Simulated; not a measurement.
# Abstraction of Br: AlBr3 + C2H5Mg → AlBr2 + C2H5BrMg

Species: AlBr3 (aluminum bromide) `[Br][Al]([Br])[Br]`, singlet; C2H5Mg `C[CH2][Mg]`, doublet; AlBr2 `[Br][Al][Br]`, doublet; C2H5BrMg `C[CH2][Mg][Br]`, singlet. A radical takes Br: the energy is the difference in strength between the Al–Br bond broken and the Mg–Br bond made.

Shapes, held fixed at every level: PBE0-D4/def2-TZVP. Programs: an electronic-structure code. The zero-point and thermal change to 298 K, harmonic and unscaled (PBE0-D4/def2-TZVP), is +1.1 kJ/mol.

```json
{"level": "SPW92/def2-TZVPP", "kind": "LDA", "ΔH(298 K) (kJ/mol)": "+1.0", "less CCSD(T)/def2-TZVPP": "+1.8", "core time (sum over the molecules)": "14 s"}
{"level": "PBE0-D4/def2-TZVPP", "kind": "global hybrid", "ΔH(298 K) (kJ/mol)": "-1.8", "less CCSD(T)/def2-TZVPP": "-1.0", "core time (sum over the molecules)": "39 s"}
{"level": "r2SCAN0-D4/def2-TZVPP", "kind": "global hybrid", "ΔH(298 K) (kJ/mol)": "-8.0", "less CCSD(T)/def2-TZVPP": "-7.2", "core time (sum over the molecules)": "68 s"}
{"level": "wB97M-V/def2-TZVPP", "kind": "range-separated hybrid", "ΔH(298 K) (kJ/mol)": "-6.4", "less CCSD(T)/def2-TZVPP": "-5.6", "core time (sum over the molecules)": "2.4 min"}
{"level": "wB97X-V/def2-TZVPP", "kind": "range-separated hybrid", "ΔH(298 K) (kJ/mol)": "-6.8", "less CCSD(T)/def2-TZVPP": "-6.0", "core time (sum over the molecules)": "1.7 min"}
{"level": "MP2/def2-SVP", "kind": "perturbation theory", "ΔH(298 K) (kJ/mol)": "-9.2", "less CCSD(T)/def2-TZVPP": "-8.4", "core time (sum over the molecules)": "–"}
{"level": "CCSD/def2-TZVPP", "kind": "coupled cluster or CI", "ΔH(298 K) (kJ/mol)": "-3.0", "less CCSD(T)/def2-TZVPP": "-2.2", "core time (sum over the molecules)": "–"}
{"level": "CCSD(T)/def2-TZVPP", "kind": "coupled cluster or CI", "ΔH(298 K) (kJ/mol)": "-0.8", "less CCSD(T)/def2-TZVPP": "0.0", "core time (sum over the molecules)": "16 min"}
```

The highest level, CCSD(T)/def2-TZVPP, gives ΔH(298 K) = -0.8 kJ/mol; the levels span -9.2 to +1.0. That is about zero within the method's error. They disagree on the sign: 1 of 8 are positive. The column of differences is taken from that level and isn't an error. No measured value is set beside it here. Open shells run unrestricted unless RO is named. Relativity is left out for Br unless named. Correlated rows may include outer-core shells of Br, Mg, which these sets cover unevenly. Core time is wall time times threads, on shared x86 and Arm servers, and rough.

Cost: 32 timed runs behind this (inputs of 3 to 9 atoms) took 1 s to 1.8 min of wall time each (median 7.5 s), on 2 to 4 threads of Arm Neoverse V1 or Intel Xeon Platinum 8175M (where recorded). Among them: PBE0-D4/def2-TZVPP single point (4 runs), 2.2 to 5.5 s each; r2SCAN0-D4/def2-TZVPP single point (4 runs), 3.3 to 9 s each; CCSD(T)/def2-SVP single point (4 runs), 4.7 to 9 s each; wB97M-V/def2-TZVPP single point (4 runs), 7.5 to 20 s each; CCSD(T)/def2-TZVPP single point (4 runs), 40 s to 1.8 min each; PBE0-D4/def2-TZVP vibrational analysis (4 runs), 30 s to 1.7 min each. The times give a sense of scale, and aren't a controlled comparison. Some hosts were shared with other jobs. The program was a development build.
